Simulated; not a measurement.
The gradient vanishes at this geometry of [GaH3F]−.

```xyz
5

Ga     0.0000     0.1178     0.0000
H      1.6300    -0.0556     0.0000
H      0.0000     1.8507     0.0000
H     -1.6300    -0.0556     0.0000
F      0.0000    -1.8573     0.0000
```
Charge -1, spin multiplicity 1.

Problem. A frequency calculation with PBE/def2-TZVPD, restricted follows. What does it show?

Solution. First-order saddle, 702i cm⁻¹. Vibrational wavenumbers (cm⁻¹): 702i, 345, 522, 638, 810, 929, 1287, 1620, 1649. The lowest imaginary mode moves mainly H3, H2, H4. Stepping along it and relaxing lowers the energy by 42.1 kcal/mol: the bonds are kept, in a shape that is tetrahedral (that point against this one: Ga–H 1.63 against 1.64/1.73 Å; F–Ga 1.88 against 1.98 Å; corresponding bond angles differing by up to 74°), and the point group is then C3v (minimum).
